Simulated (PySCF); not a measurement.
This PySCF input asks for the NMR shieldings of `F[C@@]1(C)C=CC(F)=[CH][GeH2][CH2]1`, C7H10F2Ge; the geometry comes from GFN2-xTB.

```python
import basis_set_exchange as bse
import numpy as np
from pyscf import gto, dft
from pyscf.prop import nmr

atoms = """
C    -2.516418   -0.308617   -0.279600
C    -1.009372   -0.103483   -0.223724
F    -0.669491    0.693794   -1.343086
C    -0.277958   -1.407207   -0.330959
C     1.000525   -1.603400   -0.650047
C     2.045393   -0.646756   -0.956759
F     3.044135   -1.241454   -1.673585
C     2.217663    0.628258   -0.617401
Ge    1.034017    1.720603    0.454040
C    -0.557477    0.680341    1.003848
H    -3.015396    0.657628   -0.302306
H    -2.786924   -0.860042   -1.177705
H    -2.847877   -0.860860    0.595968
H    -0.891310   -2.274626   -0.129073
H     1.345609   -2.627251   -0.740286
H     3.131109    1.092694   -0.964764
H     0.649012    2.944502   -0.320299
H     1.788487    2.185536    1.673872
H    -1.353028    1.346051    1.338976
H    -0.335849   -0.005034    1.820463
"""
names = dict.fromkeys(["C", "F", "Ge", "H"], "pcSseg-1")
basis = {el: gto.basis.parse(bse.get_basis(n, elements=[el], fmt="nwchem")) for el, n in names.items()}
mol = gto.M(atom=atoms, basis=basis, charge=0, verbose=0)
mf = dft.RKS(mol, xc="PBE0")
mf.grids.level = 2
mf.grids.alignment = dft.numint.BLKSIZE   # the property module wants whole blocks of grid points
mf.conv_tol = 1e-9
mf.kernel()

calc = nmr.RKS(mf)   # GIAO
C = mf.mo_coeff
Co = C[:, mf.mo_occ > 0]
resp = mf.gen_response(singlet=True, hermi=2)
def vind(x):   # induced exchange potential for any number of trial vectors
    d = np.einsum("pi,xij,qj->xpq", C, 2 * x.reshape(-1, C.shape[1], Co.shape[1]), Co, optimize=True)
    return np.einsum("xpq,pi,qj->xij", resp(d - d.transpose(0, 2, 1)), C, Co, optimize=True).ravel()
mo1, _ = nmr.rhf.solve_mo1(calc, with_cphf=vind)
sigma = calc.kernel(mo1)
for i, s in enumerate(sigma):   # ppm
    w = np.linalg.eigvalsh((s + s.T) / 2)
    print("%2d %-2s iso %8.1f  s11 %8.1f  s22 %8.1f  s33 %8.1f" % (i, mol.atom_pure_symbol(i), w.mean(), *w))
```

Task: What does it print?

Result: 
```
 0 C  iso    154.6  s11    135.1  s22    145.3  s33    183.4
 1 C  iso     91.2  s11     59.6  s22     71.9  s33    142.2
 2 F  iso    322.1  s11    259.4  s22    317.5  s33    389.5
 3 C  iso     40.0  s11    -68.4  s22     48.8  s33    139.6
 4 C  iso     54.0  s11    -43.0  s22     62.1  s33    143.0
 5 C  iso     15.3  s11    -93.1  s22     68.8  s33     70.3
 6 F  iso    224.7  s11    125.8  s22    243.9  s33    304.3
 7 C  iso     74.1  s11    -15.4  s22     72.6  s33    165.2
 8 Ge iso   1519.3  s11   1448.5  s22   1506.8  s33   1602.6
 9 C  iso    156.4  s11    131.4  s22    145.6  s33    192.1
10 H  iso     30.1  s11     26.1  s22     28.7  s33     35.4
11 H  iso     29.7  s11     25.6  s22     27.5  s33     36.0
12 H  iso     30.3  s11     26.8  s22     27.9  s33     36.1
13 H  iso     25.7  s11     22.9  s22     24.6  s33     29.5
14 H  iso     25.5  s11     22.5  s22     25.5  s33     28.5
15 H  iso     25.7  s11     22.4  s22     26.1  s33     28.7
16 H  iso     27.4  s11     20.8  s22     22.0  s33     39.3
17 H  iso     27.6  s11     21.2  s22     21.8  s33     39.8
18 H  iso     30.0  s11     24.8  s22     29.6  s33     35.6
19 H  iso     30.1  s11     26.2  s22     28.2  s33     35.8
```

These numbers come from an equivalent density-fitted implementation of the same equations, which agrees with the script to about 0.01 ppm for H and up to a few tenths of a ppm for heavy atoms, so last digits may differ.

Relativistic effects, spin–orbit coupling among them, are left out; they matter for Ge and for the light atoms bonded to it.

Size and cost of the density-fitted run: 244 basis functions, 73 s wall time on 1 thread of an Arm Neoverse V1, shared host; peak memory 1.1 GiB.
